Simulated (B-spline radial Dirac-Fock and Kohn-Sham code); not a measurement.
## Core and valence levels of Fm³²⁺

System: the Fm³²⁺ ion in the configuration [Xe] 4f14; nuclear rms radius 5.8852 fm (A = 257).

The run's input, task.json:

```json
{"items": [{
  "Z": 100,
  "q": 32,
  "cfg": [[1, 0, 2], [2, 0, 2], [2, 1, 6], [3, 0, 2], [3, 1, 6], [3, 2, 10], [4, 0, 2], [4, 1, 6], [4, 2, 10], [4, 3, 14], [5, 0, 2], [5, 1, 6]],
  "A": 257,
  "rrms": 5.8852,
  "do": ["binding"]
}]}
```

Launch: `python xray_run.py task.json out`

The computed values come from a radial B-spline solver: multi-electron Dirac-Fock with separately optimised hole states, Breit and Lamb-shift corrections added in first order. Correlation and solid-state effects are left out. Energies are counted from the vacuum level.

All terms are in eV, carry their sign (relaxation lowers the binding energy) and add up to the binding energy; ⟨r⟩ is the mean radius of the orbital in the initial state.

```tsv
subshell	−ε (Koopmans)	relaxation	Gaunt	retardation	QED	binding energy	⟨r⟩ (bohr)
K (1s)	144006.6	-96.63	-716.21	70.05	-346.17	142917.7	0.012
L1 (2s)	28778.4	-51.43	-91.75	7.44	-60.64	28582.0	0.049
L2 (2p1/2)	27844.3	-57.89	-152.66	13.32	-7.47	27639.6	0.040
L3 (2p3/2)	21991.3	-49.99	-92.06	22.97	-8.51	21863.7	0.051
M1 (3s)	8251.2	-23.84	-19.36	1.68	-14.22	8195.4	0.129
M2 (3p1/2)	7824.5	-25.59	-31.57	2.24	-2.19	7767.4	0.121
M3 (3p3/2)	6430.6	-21.53	-18.63	4.88	-2.38	6392.9	0.141
M4 (3d3/2)	5773.2	-25.29	-14.24	1.48	0.92	5736.1	0.121
M5 (3d5/2)	5507.0	-24.00	-10.21	1.61	0.28	5474.6	0.127
N1 (4s)	2920.2	-6.43	-5.14	0.49	-3.94	2905.2	0.277
N2 (4p1/2)	2720.6	-6.69	-8.23	0.59	-0.52	2705.8	0.274
N3 (4p3/2)	2332.3	-5.03	-4.56	1.31	-0.60	2323.4	0.310
N4 (4d3/2)	2018.1	-5.52	-2.98	0.29	0.28	2010.2	0.304
N5 (4d5/2)	1948.0	-5.06	-1.96	0.34	0.12	1941.5	0.314
N6 (4f5/2)	1539.2	-6.08	-0.63	-0.02	0.29	1532.8	0.294
N7 (4f7/2)	1519.7	-5.82	-0.15	-0.01	0.21	1514.0	0.299
O1 (5s)	1324.9	-0.78	-1.66	0.16	-1.22	1321.4	0.538
O2 (5p1/2)	1230.9	-0.83	-2.50	0.18	-0.15	?	0.546
O3 (5p3/2)	1110.2	-0.59	-1.43	0.43	-0.18	1108.4	0.603
```

Problem. Which binding energy belongs in the row of O2 (5p1/2)?

Solution. 1227.6 eV, the sum of the terms in that row (to rounding).

For the deepest level, K (1s), the Breit terms make up -0.452 % of the binding energy, QED -0.242 % and orbital relaxation -0.068 %.

Spin-orbit splittings: 2p 5775.9 eV, 3p 1374.4 eV, 3d 261.4 eV, 4p 382.4 eV, 4d 68.71 eV, 4f 18.84 eV, 5p 119.1 eV.

Going to the tabulated ground configuration of the next ion removes an electron from O3 (5p3/2), computed at 1108.4 eV. NIST lists 1110 ± 50 eV as the ionisation energy of this species (theoretical), +1.58 eV from the computed value, within the stated uncertainty.
